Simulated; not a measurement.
Kinetic energies: the exact non-interacting value of the Kohn-Sham orbitals and orbital-free approximations, in hartree. Species: Mt4+ [Rn] 5f14 6d5; Re [Xe] 4f14 5d5 6s2; Ge28+ [He] 2s2. Method: non-relativistic Kohn-Sham, exchange-only PBE, spin-polarised, spherical densities, point nucleus; computed with a radial shooting solver on a logarithmic mesh with Libxc functionals. Every spin shell is full or empty, so the densities are truly spherical. Functionals are evaluated on that one density, not self-consistently.

| functional | Mt4+ | Re | Ge28+ |
|---|---|---|---|
| exact | 38379.2 | 15783.7 | 1230.31 |
| Thomas-Fermi | 36780 | 15034 | 1092.4 |
| von Weizsacker | 12240 | 5714.8 | 1065.2 |
| TF + vW | 49021 | 20749 | 2157.6 |
| TF + vW/9 | 38141 | 15669 | 1210.7 |
| LC94 | 38396 | 15781 | 1211.5 |
| Thakkar | 38052 | 15659 | 1213.4 |
| LKT | 43822 | 18354 | 1820.7 |
| Ernzerhof | 38209 | 15704 | 1234.2 |

Timing: 3 timed runs behind this needed 0.11 to 0.5 s of wall time each, on one thread (processor not recorded).
